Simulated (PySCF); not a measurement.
Structure problem from calculated spectra and properties.

Formula: C8H8F2.

| Property | Result |
| --- | --- |
| Polarisability | 93.4 au [B3LYP/def2-SVPD] |
| UV, first state | lowest singlet excitation: 5.36 eV (232 nm, f = 0.001) [TDDFT B3LYP/def2-SVPD] |
| Rotational structure | rotational constants A, B, C: 2.734, 0.948, 0.816 GHz [PBE0-D3(BJ)/def2-SVP] |
| 13C NMR | chemical shifts (computed TMS as zero) by class: 145.7 (1 C), 134.9 (1 C), 133.8 (2 C), 130.5 (2 C), 123.9 (1 C), 30.7 (1 C) ppm [GIAO PBE0/pcSseg-1] |
| Valence photoelectron | vertical ionisation energy: 9.40 eV [ΔSCF B3LYP/def2-SVPD] |
| NMR, other nuclei | isotropic shieldings of nuclei other than C and H, by class: 293 (2 F) ppm [GIAO PBE0/pcSseg-1] |
| 1H NMR | chemical shifts (computed TMS as zero) by class: 7.66 (2 H), 7.55 (2 H), 7.52 (1 H), 1.62 (3 H) ppm [GIAO PBE0/pcSseg-1] |
| UV, strongest line | among the 10 lowest singlet transitions: S5 at 6.96 eV (178 nm, f = 0.552) [TDDFT B3LYP/def2-SVPD] |

Gas-phase values; electronic properties from PySCF, density fitting. Levels stand in brackets. Isolated species at its PBE0-D3(BJ)/def2-SVP geometry (one conformer only). Each NMR value is the plain mean over a class of atoms that symmetry, rotation or inversion makes alike.

Question: Give a SMILES that accounts for the data.

Answer: Numbering: `[CH3:1][C:2]([F:3])([F:4])[c:5]1[cH:6][cH:7][cH:8][cH:9][cH:10]1`. Its formula, C8H8F2, gives 4 degrees of unsaturation: 1 ring and 3 π bonds in the structure found (Kekulé form). 8 carbons fall into 6 classes; from least to most shielded: substituted aromatic carbon [C5] (145.7 ppm), aromatic CH carbon [C8] (134.9 ppm), aromatic CH carbon [C7/C9] (133.8 ppm, 2 C), aromatic CH carbon [C6/C10] (130.5 ppm, 2 C), CF2 carbon [C2] (123.9 ppm), methyl carbon [C1] (30.7 ppm). Hydrogen classes from least to most shielded: 2 H on the ortho carbons, C6/C10 (7.66 ppm), 2 H on the meta carbons, C7/C9 (7.55 ppm), 1 H on the para carbon, C8 (7.52 ppm), 3 H on a methyl carbon, C1 (1.62 ppm, a mean of values up to 0.6 ppm apart in this geometry). The other shieldings belong to: 293 ppm, fluorine of a CF2 group [F3/F4]. The first electron is taken from the HOMO, whose largest Löwdin shares are 0.23 on an aromatic CH carbon, 0.23 on the substituted aromatic carbon, 0.15 on an aromatic CH carbon and 0.14 on an aromatic CH carbon. By its constants the optimised geometry is an asymmetric top. Structure: `CC(F)(F)c1ccccc1` (PhCF2CH3). Computed isomers that give other values at the same levels: `FC(F)[C@H]1[C@H]2C=C[C@@H]1C=C2` (rotational constant A: 2.501 GHz; this holds for the one conformer computed); `FC(F)C1=CC=CC12CC2` (rotational constant A: 2.024 GHz; this holds for the one conformer computed); `FC(F)Cc1ccccc1` (rotational constant A: 3.327 GHz; this holds for the one conformer computed). The assignments are read from this structure; whether some other isomer fits the data as well wasn't checked.

The values belong to the conformer `[CH3:1][C:2]([F:3])([F:4])[c:5]1[cH:6][cH:7][cH:8][cH:9][cH:10]1`: C1–C2–C5–C6 96°.

Wall-clock times with 18 atoms in the input: PBE0/pcSseg-1 NMR shielding, 34 s; PBE0-D3(BJ)/def2-SVP geometry optimisation (4 runs), 2 to 2.9 min each; TDDFT B3LYP/def2-SVPD, 5.3 min. They ran on one thread of Arm Neoverse N1 or Arm Neoverse V1 (where recorded). This isn't a like-for-like benchmark. Some hosts were shared, so the times are rough.
